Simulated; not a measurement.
Program: an electronic-structure code.

Input file:

```yaml
crystal:
  lattice:
    - [5.727565, 0.0, 0.0]
    - [2.863782, 4.960217, 0.0]
    - [0.0, 0.0, 15.676537]
  atoms:
    - { symbol: Al, position: [0.1666667, 0.1666667, 0.0637896] }
    - { symbol: Al, position: [0.6666667, 0.1666667, 0.0637896] }
    - { symbol: Al, position: [0.1666667, 0.6666667, 0.0637896] }
    - { symbol: Al, position: [0.6666667, 0.6666667, 0.0637896] }
    - { symbol: Al, position: [-0.16601618, 0.33203657, 0.20986144] }
    - { symbol: Al, position: [0.33327177, 0.3334547, 0.21008739] }
    - { symbol: Al, position: [-0.1659207, 0.83459079, 0.20999651] }
    - { symbol: Al, position: [0.33134171, 0.83458457, 0.2099962] }
    - { symbol: Al, position: [-0.00017048, 0.00039784, 0.35834198] }
    - { symbol: Al, position: [0.50494878, -0.00982827, 0.35390866] }
    - { symbol: Al, position: [-0.00999528, 0.50522558, 0.35383978] }
    - { symbol: Al, position: [0.50485024, 0.50521776, 0.35384762] }
    - { symbol: Al, position: [0.33314265, 0.33372075, 0.4884919] }
basis:
  ecutwfc: 420.0
kpoints:
  mp_grid: { grid: [4, 4, 1] }
hamiltonian:
  xc: lda
scf:
  occupations: { method: gaussian, width: 0.05 }
  lower_state_search: "off"
  max_iter: 2
neb:
  images: 3
  f_tol: 0.05
  max_iterations: 8
  order_check: false
  constraints: [{ sites: [0, 1, 2, 3] }]
  final_atoms:
    - { symbol: Al, position: [0.1666667, 0.1666667, 0.0637896] }
    - { symbol: Al, position: [0.6666667, 0.1666667, 0.0637896] }
    - { symbol: Al, position: [0.1666667, 0.6666667, 0.0637896] }
    - { symbol: Al, position: [0.6666667, 0.6666667, 0.0637896] }
    - { symbol: Al, position: [-0.16672824, 0.3334547, 0.21008739] }
    - { symbol: Al, position: [0.33398381, 0.33203657, 0.20986144] }
    - { symbol: Al, position: [-0.1686583, 0.83458457, 0.2099962] }
    - { symbol: Al, position: [0.33407929, 0.83459079, 0.20999651] }
    - { symbol: Al, position: [0.00494877, -0.00982827, 0.35390866] }
    - { symbol: Al, position: [0.49982951, 0.00039784, 0.35834198] }
    - { symbol: Al, position: [0.00485023, 0.50521776, 0.35384762] }
    - { symbol: Al, position: [0.49000471, 0.50522558, 0.35383978] }
    - { symbol: Al, position: [0.83314264, 0.33372075, 0.4884919] }
```

Launched with:

```bash
$ dft run input.yaml --threads 1 --pin off --max-ram 3072MiB --backend cpu --events-out ev --progress --plain --runs-dir out
```

Task: Does this input run?

Result: The run did not converge.

```
[...]
Error: did not converge after 2 iterations: dr2 = 4.02e-2 (threshold 1.00e-7), under the density mixer `msr1`, which `scf.mixing.algorithm: auto` chose by the deck's other keys (type `scf.mixing.algorithm: msr1` to keep it); raise `scf.max_iter`, which need not help a stalled SCF, or adjust the mixing (`scf.mixing`) or, under a smearing, its width (`scf.occupations.width`, in either direction: another width is another result) — the other mixer that `auto` picks from is left to try …
```

Cost: the run behind this (13 atoms in its input, 2 SCF iterations) lasted 3.3 s of wall time on one thread of Intel Xeon Platinum 8488C (Sapphire Rapids), with a peak memory of 0.48 GiB. The host was shared, so the time is rough. The program was a development build.
